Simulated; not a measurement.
`C=[C]([GaH2])[GaH][F]` + `CC(C)N` → `CC(C)[NH][GaH][F]` + `C=[CH][GaH2]`  (ligand exchange at a Ga–C bond)

Gas-phase electronic energies from the program, PBE0-D4/def2-TZVP geometries. CCSD(T)/CBS adds triple-zeta CCSD(T) − MP2 to the extrapolated MP2 energy (def2 sets, frozen cores). DFT in def2-TZVPP. B3LYP here is the variant with VWN-RPA as its local correlation; programs differ in this. For Ga outer-core shells are correlated without core-valence functions, which leaves a few kJ/mol of doubt a bond. Scalar relativity is left out up to krypton. Each species was taken in one conformer, which may not be the lowest.

`C=[C]([GaH2])[GaH][F]`:

Z-matrix (Å, degrees):
```
C
C 1 1.343
H 1 1.092 2 122.2
H 1 1.091 2 122.8 3 -180.0
Ga 2 1.958 1 117.6 3 -0.0
Ga 2 1.944 1 115.9 3 180.0
H 5 1.570 2 121.2 1 -180.0
H 5 1.572 2 116.9 1 -0.0
F 6 1.770 2 112.1 1 -0.0
H 6 1.556 2 134.3 1 180.0
```

`CC(C)N`:

Z-matrix (Å, degrees):
```
C
C 1 1.517
H 1 1.094 2 111.2
H 1 1.093 2 110.1 3 119.6
H 1 1.092 2 111.0 3 -119.9
C 2 1.517 1 111.4 3 179.9
N 2 1.458 1 108.8 3 -60.1
H 2 1.104 1 107.8 3 61.7
H 6 1.094 2 111.2 1 -179.8
H 6 1.092 2 111.0 1 -59.9
H 6 1.093 2 110.1 1 60.5
H 7 1.013 2 110.6 1 60.0
H 7 1.013 2 110.6 1 178.4
```

`CC(C)[NH][GaH][F]`:

```xyz
15

C    -0.052   -1.400   -1.149
C    -0.204   -0.672    0.179
C     1.148   -0.378    0.797
N    -0.968    0.549    0.018
Ga   -0.556    2.265    0.385
F    -1.892    3.311   -0.097
H     0.465   -2.354   -1.017
H     0.519   -0.788   -1.853
H    -1.028   -1.607   -1.595
H    -0.743   -1.341    0.868
H     1.739    0.274    0.145
H     1.046    0.111    1.770
H     1.712   -1.301    0.945
H    -1.868    0.400   -0.415
H     0.681    2.932    1.020
```

`C=[CH][GaH2]`:

```xyz
8

C    -0.504   -1.264   -0.289
C    -0.363   -0.230    0.542
Ga    0.669    1.336    0.007
H    -0.053   -1.268   -1.279
H    -1.071   -2.155   -0.026
H    -0.842   -0.295    1.517
H     1.308    1.305   -1.428
H     0.856    2.571    0.956
```

| level | ΔE (kcal/mol) | difference from CCSD(T)/CBS |
| --- | --- | --- |
| PBE-D4 | -9.7 | 0.8 |
| r2SCAN-D4 | -10.7 | -0.2 |
| PBE0-D4 | -9.7 | 0.8 |
| B3LYP-D4 | -10.5 | 0.0 |
| ωB97X-V | -10.5 | 0.0 |
| ωB97M-V | -10.1 | 0.4 |
| B2PLYP | -10.7 | -0.2 |
| PBE | -9.5 | 1.0 |
| r2SCAN | -10.6 | -0.1 |
| PBE0 | -9.5 | 1.0 |
| B3LYP | -10.2 | 0.3 |
| HF/def2-TZVPP | -10.3 | 0.2 |
| MP2/def2-TZVPP | -10.8 | -0.3 |
| SCS-MP2/def2-TZVPP | -10.9 | -0.4 |
| CCSD/def2-TZVPP | -10.9 | -0.4 |
| CCSD(T)/def2-TZVPP | -10.8 | -0.3 |
| HF/def2-QZVPP | -10.5 | 0.0 |
| MP2/def2-QZVPP | -10.7 | -0.2 |
| SCS-MP2/def2-QZVPP | -10.9 | -0.4 |
| HF/CBS(def2) | -10.6 | -0.1 |
| MP2/CBS(def2) | -10.5 | 0.0 |
| CCSD/CBS(def2) | -10.6 | -0.1 |
| CCSD(T)/CBS | -10.5 | 0 |

Largest T1 diagnostic among the species: 0.014.

CCSD(T)/CBS has its own doubt, a few kJ/mol and more with outer-core shells, so smaller differences from it don't rank the levels.

Wall times of runs on species here (8 to 15 atoms): PBE-D4/def2-TZVPP single point (4 runs), 1.2 to 8.5 s each on 2 to 4 threads, plus one NVIDIA H100 GPU for one of the runs; r2SCAN-D4/def2-TZVPP single point (4 runs), 2.8 to 11 s each on 2 to 4 threads, plus one NVIDIA H100 GPU for one of the runs; B97M-V/def2-TZVPP single point (3 runs), 5.5 to 16 s each on 2 to 4 threads; wB97M-V/def2-TZVPP single point (4 runs), 6 to 22 s each on 2 to 4 threads, plus one NVIDIA H100 GPU for one of the runs; PBE0-D4/def2-TZVP relaxation (4 runs), 13 to 41 s each on 2 to 4 threads, plus one NVIDIA H100 GPU for 2 of the runs; PBE0-D4/def2-TZVP vibrational analysis (3 runs), 51 s to 1.7 min each on 2 to 4 threads, plus one NVIDIA H100 GPU for one of the runs. They ran on AMD EPYC 7R13 or Arm Neoverse V2. The hosts and some GPUs were shared, and the program was a development build.
